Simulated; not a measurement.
```yaml
crystal:
  periodic: [false, false, false]
  atoms:
    - {symbol: Hf, position_ang: [0.018050, 0.343815, -0.004272]}
    - {symbol: C, position_ang: [-0.387304, 1.305095, 2.251168]}
    - {symbol: F, position_ang: [-0.755212, 2.567452, 2.545293]}
    - {symbol: C, position_ang: [-1.392730, 0.365662, 1.944285]}
    - {symbol: C, position_ang: [-0.980821, -0.994074, 1.617349]}
    - {symbol: C, position_ang: [0.407303, -1.334532, 1.624259]}
    - {symbol: C, position_ang: [1.402867, -0.326172, 1.792512]}
    - {symbol: C, position_ang: [0.993495, 1.032122, 2.100333]}
    - {symbol: H, position_ang: [-2.444253, 0.636671, 2.046997]}
    - {symbol: H, position_ang: [-1.739016, -1.761651, 1.456016]}
    - {symbol: H, position_ang: [0.710435, -2.363303, 1.418490]}
    - {symbol: H, position_ang: [2.463461, -0.579737, 1.773330]}
    - {symbol: H, position_ang: [1.724182, 1.817063, 2.301545]}
    - {symbol: C, position_ang: [-0.660284, -1.254232, -1.679363]}
    - {symbol: F, position_ang: [-1.288678, -2.427245, -1.498716]}
    - {symbol: C, position_ang: [-1.437413, -0.079920, -1.851529]}
    - {symbol: C, position_ang: [-0.732739, 1.153430, -2.151011]}
    - {symbol: C, position_ang: [0.685989, 1.181386, -2.199033]}
    - {symbol: C, position_ang: [1.454018, 0.024381, -1.871279]}
    - {symbol: C, position_ang: [0.753770, -1.225023, -1.610595]}
    - {symbol: H, position_ang: [-2.524813, -0.148822, -1.894580]}
    - {symbol: H, position_ang: [-1.308896, 2.061689, -2.340064]}
    - {symbol: H, position_ang: [1.198767, 2.122585, -2.414248]}
    - {symbol: H, position_ang: [2.542285, 0.034965, -1.934698]}
    - {symbol: H, position_ang: [1.297549, -2.151627, -1.422210]}
basis:
  gaussian: {orbitals: def2-TZVP}
total_charge: 1
magnetization: {spin_polarized: true, initial_magnetization: 1}
hamiltonian: {xc: pbe0, dispersion: d4}
scf: {omitted_lower_state_checks: [starts]}
output: {orbitals: {seedname: orbitals}}
```

```sh
$ dft run in.yaml --threads 4 --pin off --events-out ev --progress --plain --max-ram 6963MiB
```

**Question.** Does this run fit into the memory that it is given?

**Answer.** No. It has 534 basis functions, and the program plans for 9 GiB where 7 GiB are given.

Timing: a run of the PBE0-D4/def2-TZVP single point behind this (25 atoms in its input) lasted 14 s of wall time on 4 threads of Arm Neoverse V2. The host was shared, so the time is rough. The program was a development build.
